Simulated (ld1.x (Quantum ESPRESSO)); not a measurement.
# Building the PAW potential for radium (Ra) (LDA (PZ), scalar-relativistic).

The input file (ld1.x (Quantum ESPRESSO) 7.5):

```
&input
   title='Ra', zed=88., rel=1, dft='PZ', iswitch=3,
   config='[Rn] 6d0 7s1.75 7p0',
   nld=3, rlderiv=4.95, eminld=-3.0, emaxld=5.0, deld=0.02
 /
 &inputp
   pseudotype=3, lpaw=.true., tm=.true., lloc=-2, rcloc=3.15,
   nlcc=.true., new_core_ps=.true., rcore=1.45,
   which_augfun='PSQ', rmatch_augfun_nc=.true.,
   file_pseudopw='Ra.UPF', file_wfcaegen='ae.wfc', file_wfcncgen='nc.wfc', file_beta='beta', file_chi='chi', file_wfcusgen='us.wfc'
 /
6
7S  1  0   1.75   0.00  2.45  3.10  0.0
7S  1  0   0.00   4.65  2.45  3.10  0.0
6P  2  1   6.00   0.00  3.45  4.55  0.0
7P  3  1   0.00   0.00  3.45  4.55  0.0
6D  3  2   0.00   0.00  2.80  3.35  0.0
6D  3  2   0.00   1.10  2.80  3.35  0.0
 &test
   configts(1)='6p6 6d0 7s1.75 7p0'
 /
```

Command:

```bash
ld1.x < Ra.in > Ra.out
```

The program printed (shortened: banner, matrices, multipoles, cross overlaps and the repeated all-electron block are left out):

```
[... start of the log left out ...]
     Required augmentation: PSQ   radius:    4.550000

     Q pseudized with Bessel functions
     Expected ecutrho=      58.6454 due to l1=  0   l2=  2

     Estimated PAW energy = -868.156746 Ryd

     ------------------- End of pseudopotential generation -------------------

     Computing logarithmic derivative in   4.97255

       Warning: n=1, l=0 expected 0 nodes, found 1
       Setting wfc to zero for this iteration
       (This warning will only be printed once per wavefunction)

       Zero norm: self consistency problem; state:  3 (l=  0, j=0.0)

       Warning: n=2, l=1 expected 0 nodes, found 1
       Setting wfc to zero for this iteration
       (This warning will only be printed once per wavefunction)

       Zero norm: self consistency problem; state:  1 (l=  1, j=0.0)
       Zero norm: self consistency problem; state:  3 (l=  0, j=0.0)
       Zero norm: self consistency problem; state:  1 (l=  1, j=0.0)
       Zero norm: self consistency problem; state:  3 (l=  0, j=0.0)
       Zero norm: self consistency problem; state:  1 (l=  1, j=0.0)
       Zero norm: self consistency problem; state:  3 (l=  0, j=0.0)

 %%%%%%%%%%%%%%%%%%%%%%%%%%%%%%%%%%%%%%%%%%%%%%%%%%%%%%%%%%%%%%%%%%%%%%%%%%%%%%
     Error in routine run_pseudo (1):
     Errors in PS-KS equation
 %%%%%%%%%%%%%%%%%%%%%%%%%%%%%%%%%%%%%%%%%%%%%%%%%%%%%%%%%%%%%%%%%%%%%%%%%%%%%%

     stopping ...
```

The run stopped because the pseudo-atom solver did not find the valence states with the expected number of nodes, which is the usual sign of a ghost state.

The run took about 1.1 s on one core of a shared server CPU.
